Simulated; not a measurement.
Consider the ligand exchange at the Si–S bond: `C=C(N)S[SiH3]` + `O[Si]O` → `O[Si]O[SiH3]` + `C=C(N)S`.

Gas-phase electronic energies from the program, PBE0-D4/def2-TZVP geometries. CBS: MP2 limit from def2 TZ/QZ plus the TZ coupled-cluster correction, frozen cores. This one scheme is used for every species. Functionals use def2-TZVPP. B3LYP here is the variant with VWN-RPA as its local correlation; programs differ in this. Each species was taken in one conformer, which may not be the lowest.

`C=C(N)S[SiH3]`:

```xyz
12

C     1.442    0.137    1.577
C     0.368   -0.144    0.840
N    -0.859    0.499    0.926
S     0.442   -1.394   -0.415
Si   -0.498   -0.322   -2.017
H     2.399   -0.311    1.356
H     1.378    0.832    2.407
H    -1.657   -0.117    0.878
H    -0.928    1.160    1.686
H    -0.242   -1.173   -3.207
H     0.120    1.014   -2.188
H    -1.966   -0.182   -1.842
```

`O[Si]O`:

Z-matrix (Å, degrees):
```
O
Si 1 1.642
H 1 0.964 2 117.5
O 2 1.663 1 99.4 3 0.0
H 4 0.960 2 116.1 1 180.0
```

`O[Si]O[SiH3]`:

Z-matrix (Å, degrees):
```
Si
O 1 1.646
H 1 1.484 2 108.8
H 1 1.484 2 108.8 3 119.4
H 1 1.486 2 110.6 3 -120.3
Si 2 1.656 1 142.0 3 119.9
O 6 1.643 2 101.2 1 -179.6
H 7 0.963 6 118.3 2 0.0
```

`C=C(N)S`:

```xyz
9

C    -0.674    0.477   -0.862
C    -0.027   -0.126    0.138
N     1.055   -0.976   -0.006
S    -0.523   -0.042    1.835
H    -0.286    0.430   -1.872
H    -1.607    0.998   -0.701
H     1.790   -0.854    0.674
H     1.400   -1.058   -0.950
H    -1.127    1.151    1.743
```

Is it downhill or uphill in electronic energy at CCSD(T)/CBS, and by how much? (Best estimate.)

Computed: Downhill: ΔE = -34.6 kJ/mol.

What do these levels give: B3LYP-D4, BHLYP-D4, revPBE, PBE0, RPA@PBE/def2-TZVPP, HF/CBS(def2)? (Best estimate.)

Computed: B3LYP-D4 -38.8, BHLYP-D4 -45.2, revPBE -26.2, PBE0 -28.6, RPA@PBE/def2-TZVPP -41.1, HF/CBS(def2) -62.2 kJ/mol.

Largest T1 diagnostic among the species: 0.015.

In def2-TZVPP, CCSD(T) changes the Hartree–Fock value by +22.1 kJ/mol (the triples alone add +4.2 kJ/mol) and MP2 changes it by +25.1 kJ/mol. Leaving LDA and LC-ωPBE aside and taking each functional with its dispersion term where it has one, the values, not all of them listed here, spread over 26.4 kJ/mol, from BHLYP-D4 to revPBE-D4. The D4 term adds +5.5 kJ/mol with B3LYP and +3.0 kJ/mol with PBE0; it sums over pairs of atoms, weighted by their polarisabilities, and B3LYP, whose exchange is more repulsive, gets the larger term.

Wall times of runs on species here (5 to 12 atoms): revPBE-D4/def2-TZVPP single point (4 runs), 0.6 to 2.5 s each; LC-wPBE/def2-TZVPP single point (3 runs), 2.7 to 3 s each; PBE0-D4/def2-TZVPP single point (4 runs), 0.6 to 3.2 s each; B3LYP-D4/def2-TZVPP single point (4 runs), 0.95 to 4.5 s each; PBE0-D4/def2-TZVP relaxation (4 runs), 5.5 to 56 s each; PBE0-D4/def2-TZVP vibrational analysis (4 runs), 16 s to 2.4 min each. They ran on 2 to 4 threads of various AMD EPYC and Arm Neoverse processors (where recorded). Some hosts were shared, and the program was a development build.
